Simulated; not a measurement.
Values are calculated unless marked as measured or tabulated.
Mt I, configuration [Rn] 5f14 6d7 7s2 (a chosen configuration; the ground configuration is not known). Level of theory: Dirac Kohn-Sham, PBE, spin-unpolarised, spherical densities, finite nucleus; open shells are shared between the two j in proportion to 2j + 1; Fermi nuclear charge, rms radius 6.02 fm (estimated from 0.836 A^(1/3) + 0.57 fm) (a radial shooting solver on a logarithmic mesh with Libxc functionals).

Unscreened Slater integrals over Kohn-Sham orbitals (hartree). Large and small components are both included.

integral,value
"F0(6d5/2,6d5/2)",0.43990
"F2(6d5/2,6d5/2)",0.22653
"F4(6d5/2,6d5/2)",0.14892
"F0(6d5/2,6d3/2)",0.45934
"F2(6d5/2,6d3/2)",0.23669
"G2(6d5/2,6d3/2)",0.23536
"G4(6d5/2,6d3/2)",0.15530
"F0(6d5/2,7s1/2)",0.37170
"G2(6d5/2,7s1/2)",0.14394
"F0(6d5/2,6p3/2)",0.52082
"F2(6d5/2,6p3/2)",0.24622
"G1(6d5/2,6p3/2)",0.27599
"G3(6d5/2,6p3/2)",0.17203
"F0(6d3/2,6d3/2)",0.48161
"F2(6d3/2,6d3/2)",0.25065
"F0(6d3/2,7s1/2)",0.38201
"G2(6d3/2,7s1/2)",0.12956
"F0(6d3/2,6p3/2)",0.55433
"F2(6d3/2,6p3/2)",0.27487
"G1(6d3/2,6p3/2)",0.32572
"G3(6d3/2,6p3/2)",0.20284
"F0(7s1/2,7s1/2)",0.33504
"F0(7s1/2,6p3/2)",0.40989
"G1(7s1/2,6p3/2)",0.055859
"F0(6p3/2,6p3/2)",0.67734
"F2(6p3/2,6p3/2)",0.37043

Run time: the calculation behind this took 0.18 s of wall time on one thread (processor not recorded).
